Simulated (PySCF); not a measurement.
Species: Cu(IMe)I, C5H8CuIN2 (singlet state).
SMILES: `Cn1cc[n+](C)[c-]1->[Cu][I]`

The closed-shell ground state was solved at several levels (PySCF, density fitting, gas phase). Geometry: PBE0-D3(BJ)/def2-SVP; no solvent, vibrations or thermal averaging. Atoms past krypton carry effective core potentials; spin–orbit coupling is left out.

```json
{"level": "wB97X-D/def2-SVPD", "basis functions": "273", "total energy (Eh)": "-2242.7453", "HOMO (eV)": "-7.54", "LUMO (eV)": "0.97", "gap (eV)": "8.51", "dipole (D)": "11.10"}
{"level": "PBE/pcSseg-1 (pcSseg-2 on Cu, def2-TZVP on I)", "basis functions": "282", "total energy (Eh)": "-2242.5488", "HOMO (eV)": "-4.67", "LUMO (eV)": "-1.37", "gap (eV)": "3.30", "dipole (D)": "10.42"}
{"level": "PBE0/pcSseg-1 (pcSseg-2 on Cu, def2-TZVP on I)", "basis functions": "282", "total energy (Eh)": "-2242.5825", "HOMO (eV)": "-5.74", "LUMO (eV)": "-0.46", "gap (eV)": "5.28", "dipole (D)": "11.04"}
```

Estimate the row for B3LYP/pcSseg-1 (pcSseg-2 on Cu, def2-TZVP on I), a basis of 282 functions; the other rows only guide the guess.

Total energy -2243.3245 Eh, HOMO -5.50 eV, LUMO -0.67 eV, gap 4.83 eV, dipole 10.95 D.

Over all these levels, which gives the widest orbital gap and which the narrowest?

wB97X-D/def2-SVPD (range-separated hybrid) has the widest, 8.51 eV, and PBE/pcSseg-1 (pcSseg-2 on Cu, def2-TZVP on I) (GGA) the narrowest, 3.30 eV. Functional and basis both differ between the two, so the spread mixes both effects.

In the pcSseg-1 (pcSseg-2 on Cu, def2-TZVP on I) basis, how does the gap go with the fixed share of exact exchange?

PBE (0 %) 3.30 eV; B3LYP (20 %) 4.83 eV; PBE0 (25 %) 5.28 eV. Each rise in the share widens the gap here.

How far do the dipole and the HOMO energy spread over the levels?

The dipole runs from 10.42 to 11.10 D (mean 10.88 D) and the HOMO from -7.54 to -4.67 eV.

wB97X-D is run here without its empirical dispersion term; that term would change no orbital, density or response property at a fixed geometry.

Time and hardware: 4 timed runs behind this (inputs of 17 atoms) needed 84 s to 3.2 min of wall time each, on one thread of Arm Neoverse V2. Among them: TDDFT wB97X-D/def2-SVPD, 3.2 min. The hosts were shared with other jobs, which can slow a run.
